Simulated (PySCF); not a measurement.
# Structure from 2D NMR

Compound of formula C7H9OP. Correlations simulated from computed shifts and the bond graph:

HSQC (one-bond C–H):
| δH | δC |
| --- | --- |
| 8.44 | 155.8 |
| 7.86 | 142.6 |
| 7.70 | 133.9 |
| 3.82 | 53.7 |
| 2.34 | 22.0 |

COSY cross peaks (H two or three bonds apart, from the bond graph; peaks can be absent where the dihedral angle is near 90°):
| δH | δH |
| --- | --- |
| 8.44 | 7.86 |

HMBC (two and three bonds, from the bond graph):
| δH | δC |
| --- | --- |
| 8.44 | 142.6, 135.3, 133.9 |
| 7.86 | 165.1, 155.8, 135.3, 22.0 |
| 7.70 | 165.1, 155.8, 135.3 |
| 3.82 | 165.1 |
| 2.34 | 165.1, 142.6, 135.3 |

Carbons without hydrogens: δ 165.1, 135.3.

Computational details: GIAO PBE0/pcSseg-1 shieldings, geometry from PBE0-D3(BJ)/def2-SVP, in PySCF 2.14.0 with density-fitted response routines (non-relativistic Hamiltonian, fast rotation and ring inversion assumed for equivalent nuclei, no solvent, a single conformation).

Shifts are taken against calculated references (same method and geometry level): 1H (σ = 31.27 ppm), 13C (σ = 184.41 ppm) against TMS.

Exchangeable hydrogens are left out of these lists.

Assemble the structure.

Results:

`COc1cpccc1C`.

Atoms are numbered as in `[CH3:1][O:2][c:3]1[cH:4][p:5][cH:6][cH:7][c:8]1[CH3:9]` (H(Xn): hydrogen on atom n).

1. δC 165.1 is C3, an aromatic carbon bearing oxygen.
2. δC 155.8 is C6, an aromatic CH (δH 8.44).
3. δC 142.6 is C7, an aromatic CH (δH 7.86).
4. δC 135.3 is C8, a substituted aromatic carbon.
5. δC 133.9 is C4, an aromatic CH (δH 7.70).
6. δC 53.7 is C1, a methyl carbon bonded to O (δH 3.82).
7. δC 22.0 is C9, a methyl carbon on an aromatic ring (δH 2.34).
8. HMBC from δH 8.44 reaches the proton-free carbon C8.
9. HMBC from δH 7.86 reaches the proton-free carbons C3, C8.
10. HMBC from δH 7.70 reaches the proton-free carbons C3, C8.
11. HMBC from δH 3.82 reaches the proton-free carbon C3.
12. COSY links 8.44–7.86.

The shifts were computed for this structure.

Shifts are as computed. Against solution values, carbons near 30 ppm lie about +2 ppm off and those near 130 ppm about +5 ppm. Of 1309 compounds with measured shifts, 239 miss one by over three times the rms of a fit or turn the order of signals round; such compounds aren't used in these exercises.

Timing: the PBE0/pcSseg-1 NMR shielding run behind this (18 atoms in its input) took 22 s of wall time on one thread of AMD EPYC 9R45, with a peak memory of 0.97 GiB. The host was shared with other jobs, which can slow a run.
